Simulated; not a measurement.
Reaction (formal exchange of groups at the Sn–C bond): `C[CH](O)[SnH3]` + `CC([SiH3])CO` → `C[CH]([SiH3])[SnH3]` + `CC(O)CO`

Isolated molecules relaxed with PBE0-D4/def2-TZVP; ΔE leaves out vibrations. CBS: MP2 limit from def2 TZ/QZ plus the TZ coupled-cluster correction, frozen cores. Functionals use def2-TZVPP. B3LYP here is the variant with VWN-RPA as its local correlation; programs differ in this. Elements past krypton have def2 core potentials. For Sn outer-core shells are correlated without core-valence functions, which leaves a few kJ/mol of doubt a bond. One conformer a species, not always the lowest.

| level | ΔE (kcal/mol) |
| --- | --- |
| B3LYP-D4 | -9.5 |
| B2PLYP | -10.1 |
| HF/def2-TZVPP | -10.9 |
| CCSD/CBS(def2) | -11.0 |

**Question.** What does CCSD(T)/CBS give? (Best estimate.)

**Answer.** Computed: -11.1 kcal/mol. The listed levels differ from it by 1.6, 1.0, 0.2, 0.1 kcal/mol.

Largest T1 diagnostic among the species: 0.012.

From PBE to PBE0 (25 % exact exchange), in def2-TZVPP and without D4, ΔE moves by −0.9 kcal/mol.

CCSD(T)/CBS has its own doubt, a few kJ/mol and more with outer-core shells, so smaller differences from it don't rank the levels.

Wall times of runs on species here: CCSD(T)/def2-TZVPP single point (4 runs), 4.2 s to 15 min each. They ran on 2 to 4 threads of various AMD EPYC and Arm Neoverse processors, plus one NVIDIA H100 GPU for one of the runs. Shared hosts and GPUs; development build.
